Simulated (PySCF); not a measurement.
**Electron correlation in Nb (niobium, neutral)**

[Kr] 4d4 5p1, one real determinant (an excited configuration). Computed with PySCF 2.14 in def2-QZVPPD with the def2 core potential (28 electrons), with scalar relativity through the core potential. Frozen: 4s2 4p6; 5 electrons correlated.

```
  level  correlation energy (mhartree)
   CCSD                         -56.44
    (T)                          -2.80
CCSD(T)                         -59.24
```

Diagnostics: T1 = 0.025, D1 = 0.0753, largest double amplitude 0.150.

The real determinant used has ⟨L²⟩ near 8 against 12 for a pure F term, so it mixes terms.

Cost of the coupled-cluster step: about 8 core-seconds, for 5 correlated electrons.

The reference is one real determinant that mixes LS terms of this configuration.
